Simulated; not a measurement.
Excited configurations of neutral berkelium: one electron is placed in a higher orbital outside [Rn] 5f9 7s1. The ground configuration is [Rn] 5f9 7s2. Method: scalar-relativistic Kohn-Sham, LDA (Slater exchange, Perdew-Wang correlation), spin-polarised, spherical densities, finite nucleus; open shells are filled with parallel spins first (spin-orbit coupling, left out, can overturn this in heavy ions); Fermi nuclear charge, rms radius 5.82 fm (estimated from 0.836 A^(1/3) + 0.57 fm); computed with a radial shooting solver on a logarithmic mesh with Libxc functionals. Excitation = E - E(ground); binding = E(ion) - E, where the ion is the core of charge +1; n* = 1/sqrt(2 binding) in atomic units, and the quantum defect is n - n*.

outer orbital	excitation (eV)	binding (eV)	n*	quantum defect
6d	2.324	4.096	1.823	4.177
6f	5.468	0.952	3.781	2.219
7p	2.719	3.701	1.917	5.083
7d	4.912	1.508	3.003	3.997
7f	5.759	0.661	4.536	2.464

The Delta-SCF ionisation energy is 6.420 eV (NIST Atomic Spectra Database: 6.198 eV, measured). Self-interaction in the functional shifts the binding energies and quantum defects, so they are the method's values and not measured ones. Open shells are spherical and high-spin; term and fine-structure splittings are not resolved. Spin-orbit splitting is averaged out at the scalar-relativistic level.

Time and hardware: 7 timed runs behind this took 0.5 to 0.76 s of wall time each (median 0.55 s), on one thread (processor not recorded).
